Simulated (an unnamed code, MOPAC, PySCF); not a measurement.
Fe(P5)2, neutral singlet in the gas phase. The multiplicity was assumed; other spin states weren't computed. The geometry has D5h symmetry (within 0.05 Å) and had no frequency check at the DFT level, so a distortion to lower symmetry isn't ruled out.

Z-matrix (Å, degrees):
```
Fe
P 1 2.4378
P 2 2.1441 1 63.91
P 3 2.1441 2 108.00 1 47.63
P 2 2.1441 3 108.00 4 0.00
P 5 2.1441 2 108.00 3 0.00
P 1 2.4378 2 153.35 3 -166.39
P 7 2.1441 1 63.91 2 -37.87
P 8 2.1441 7 108.00 1 -47.63
P 9 2.1441 8 108.00 7 0.01
P 10 2.1441 9 108.00 8 -0.01
```
Charge 0, spin multiplicity 1.

All levels are single points at this geometry (PBE-D3(BJ)/def2-SVP); Pople sets use spherical d functions. Orbital energies aren't observables, and empty levels follow the basis.

```json
[
 {"level": "B3LYP-D3(BJ)/def2-SVPD in the unnamed code", "HOMO (eV)": "-6.18", "LUMO (eV)": "-3.14", "gap (eV)": "3.05", "dipole (D)": "0.00", "vertical IE, Delta-SCF (eV)": "7.72"},
 {"level": "PBE-D3(BJ)/def2-SVPD in the unnamed code", "HOMO (eV)": "-5.54", "LUMO (eV)": "-3.94", "gap (eV)": "1.60", "dipole (D)": "0.00", "vertical IE, Delta-SCF (eV)": "7.58"},
 {"level": "PBE0-D3(BJ)/def2-SVPD in the unnamed code", "HOMO (eV)": "-6.42", "LUMO (eV)": "-3.02", "gap (eV)": "3.41", "dipole (D)": "0.00", "vertical IE, Delta-SCF (eV)": "–"},
 {"level": "PBE/6-31G* (LANL2DZ on Fe) in PySCF", "HOMO (eV)": "-5.57", "LUMO (eV)": "-3.98", "gap (eV)": "1.59", "dipole (D)": "0.00", "vertical IE, Delta-SCF (eV)": "–"},
 {"level": "HF/6-31G* (LANL2DZ on Fe) in PySCF", "HOMO (eV)": "-8.17", "LUMO (eV)": "-0.60", "gap (eV)": "7.57", "dipole (D)": "0.00", "vertical IE, Delta-SCF (eV)": "–"},
 {"level": "PM6 in MOPAC", "HOMO (eV)": "-9.42", "LUMO (eV)": "-2.38", "gap (eV)": "7.05", "dipole (D)": "0.00", "vertical IE, Delta-SCF (eV)": "–"}
]
```

The unnamed code is a program for electronic structure.
